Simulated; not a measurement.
Values are calculated unless marked as measured or tabulated.
Task: Coulomb parameter of the 4f shell of the neodymium ion Nd2+ in the model configuration [Xe] 4f3 6p1, as a second difference U = [E(n + 1) + E(n - 1) - 2 E(n)] / (1)^2 with all orbitals relaxed. "Bare": the charge of the atom changes with n. "Screened": the 6p shell takes up the change at fixed total charge, which measures U(4f,4f) + U(6p,6p) - 2 U(4f,6p). Level of theory: Dirac Kohn-Sham, PBE, spin-unpolarised, spherical densities, finite nucleus; open shells are shared between the two j in proportion to 2j + 1; Fermi nuclear charge, rms radius 4.9123 fm (a radial shooting solver on a logarithmic mesh with Libxc functionals). Estimate both.

Result: U(bare) = 16.513 eV, U(screened by 6p) = 7.966 eV.

Cost: 5 timed runs behind this took 0.19 to 0.21 s of wall time each (median 0.21 s), on one thread (processor not recorded).
